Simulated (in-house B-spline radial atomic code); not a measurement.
No: [Rn] 5f14 7s2

Method: Dirac-Kohn-Sham PBE0, spherical fractional occupations, Fermi nucleus of rms radius 5.89892 fm. Calculated with a radial B-spline atomic code at the basis-set limit.

Z_r = [3n² - l(l+1)]/(2<r>); Z_e = n√(-2ε); the last column is Slater's effective charge. Values are occupation-weighted means over j. An effective charge above Z reflects the relativistic contraction of the inner shells.

```
shell  electrons   ε (eV)  <r> (bohr)     Z_r     Z_e  Slater
   1s          2  -149700     0.01162  129.07  104.89  101.70
   2s          2   -29173     0.04784  125.42   92.61   97.85
   2p          6   -23942     0.04585  109.05   83.90   97.85
   3s          2  -7617.9      0.1253  107.73   70.99   90.75
   3p          6  -6168.6      0.1308   95.59   63.88   90.75
   3d         10  -4819.4      0.1216   86.33   56.46   80.85
   4s          2  -2061.4        0.27   88.89   49.24   74.25
   4p          6  -1580.3      0.2927   78.58   43.11   74.25
   4d         10  -1081.4      0.3056   68.72   35.66   62.85
   4f         14  -626.61      0.2949   61.04   27.15   51.45
   5s          2  -480.03      0.5474   68.51   29.70   44.35
   5p          6  -322.05      0.6171   59.15   24.33   44.35
   5d         10     -152      0.7189   47.99   16.71   30.85
   6s          2  -66.704       1.214   44.48   13.29   12.35
   6p          6  -29.629       1.553   34.13    8.85   12.35
   5f         14   -7.881       1.058   29.78    3.81   19.45
   7s          2  -4.6981        3.81   19.29    4.11    2.85
```

The least bound orbital is 7s1/2 at -4.698 eV, and it is also the most diffuse (<r> = 3.81 bohr).

Spin-orbit splittings of the orbital energies (j = l + 1/2 above j = l - 1/2 when positive): 2p 6488 eV, 3p 1538 eV, 3d 290.3 eV, 4p 422.4 eV, 4d 74.19 eV, 4f 20.8 eV, 5p 110.9 eV, 5d 16.41 eV, 6p 16.98 eV, 5f 2.415 eV.

For the 1s electron the small component carries 16.3 % of the norm, the zero-frequency Breit interaction raises the level by 739.5 eV, self-energy by 541.7 eV, and vacuum polarisation lowers it by 159.4 eV.

Timing: the calculation behind this took 5.3 s of wall time on one thread (processor not recorded).
